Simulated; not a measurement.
`[SiH3]CC1C[SiH2]1`. Total charge 0; spin multiplicity 1.

Cartesian coordinates in Å:
```
Si -0.326 -0.389 -2.197
C 0.455 -0.814 -0.537
C 0.512 0.381 0.391
C -0.801 0.835 1.063
Si 0.490 0.232 2.242
H 0.442 0.711 -2.844
H -0.324 -1.567 -3.108
H -1.732 0.065 -2.023
H -0.119 -1.629 -0.082
H 1.458 -1.215 -0.714
H 1.100 1.210 0.001
H -1.664 0.201 0.879
H -1.042 1.892 1.012
H 1.226 1.201 3.082
H 0.326 -1.113 2.836
```

Question: List the harmonic frequencies (cm⁻¹, unscaled) at PBE0-D4/def2-TZVP. (An estimate is asked.)

Answer: Computed: 78, 123, 136, 212, 337, 465, 507, 517, 595, 615, 658, 701, 769, 787, 827, 875, 919, 924, 945, 949, 963, 1002, 1069, 1122, 1199, 1220, 1341, 1420, 1437, 2210, 2214, 2221, 2251, 2273, 3040, 3086, 3128, 3128, 3210.

Question: Is this a minimum?

Answer: Yes, all 39 modes are real.

Question: Give the ideal-gas thermochemistry at 298.15 K and 1 bar (rigid rotor, harmonic oscillator; point group C1, symmetry number 1).

Answer: Zero-point energy 295.9 kJ/mol; H(298) − E = 318.9 kJ/mol; entropy 358.3 J/(mol·K), of which translation 166.6, rotation 114.7, vibration 77.0; G(298) − E = 212.1 kJ/mol. Modes under 100 cm⁻¹ are hindered rotations or soft bends, so the harmonic entropy is rough.

Question: And at 400, 500, 600, 800 and 1000 K?

Answer: 
```json
{"T (K)": "400", "H − E (kJ/mol)": "334.0", "S (J/mol/K)": "401.8", "G − E (kJ/mol)": "173.3"}
{"T (K)": "500", "H − E (kJ/mol)": "352.1", "S (J/mol/K)": "442.0", "G − E (kJ/mol)": "131.1"}
{"T (K)": "600", "H − E (kJ/mol)": "372.7", "S (J/mol/K)": "479.4", "G − E (kJ/mol)": "85.0"}
{"T (K)": "800", "H − E (kJ/mol)": "419.7", "S (J/mol/K)": "546.7", "G − E (kJ/mol)": "-17.7"}
{"T (K)": "1000", "H − E (kJ/mol)": "472.3", "S (J/mol/K)": "605.4", "G − E (kJ/mol)": "-133.1"}
```

Wall times of runs on this molecule (15 atoms): PBE0-D4/def2-TZVP relaxation, 48 s; PBE0-D4/def2-TZVP vibrational analysis, 6 min. They ran on 4 threads of Arm Neoverse V1. The hosts were shared with other jobs. The program was a development build.
